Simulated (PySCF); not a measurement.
**C₆ coefficients of unlike pairs at PBE**

Calculated with PySCF 2.14 from the dipole response of each species, C₆(A,B) = (3/π) ∫ α_A(iu) α_B(iu) du, in atomic units, from isotropic polarisabilities. For ions this is the dispersion term alone; charge-induced terms of lower order in 1/R come first.

```json
{"species": "Si²⁺", "configuration": "[Ne] 3s2 (1S)", "basis": "def2-TZVPPD (6s5p4d1f)", "relativity": "none", "α (bohr³)": "11.68", "C₆ (like pair)": "40.07"}
{"species": "In", "configuration": "[Kr] 4d10 5s2 5p1 (2P)", "basis": "aug-cc-pVQZ-DK3 (9s8p6d3f2g)", "relativity": "spin-free X2C", "α (bohr³)": "80.23", "C₆ (like pair)": "820.9"}
{"species": "S⁺", "configuration": "[Ne] 3s2 3p3 (4S)", "basis": "def2-QZVPPD (10s7p5d2f1g)", "relativity": "none", "α (bohr³)": "11.00", "C₆ (like pair)": "54.25"}
{"species": "Ra²⁺", "configuration": "[Rn] (1S)", "basis": "aug-cc-pwCVTZ-X2C (12s11p9d5f)", "relativity": "spin-free X2C", "α (bohr³)": "13.76", "C₆ (like pair)": "121.5"}
```

(1) Estimate C₆ for S⁺ with In.

No spin-orbit coupling is included.

The other pairs:

```csv
pair,C₆
"S⁺, Si²⁺",45.67
"Ra²⁺, In",259.2
"In, Si²⁺",172.9
"Ra²⁺, Si²⁺",64.95
"Ra²⁺, S⁺",79.73
```

Answers

(1) The integral gives 187.8. The combination rule 2 C_A C_B / (C_A α_B/α_A + C_B α_A/α_B) gives 175.3 and the geometric mean 211.0.
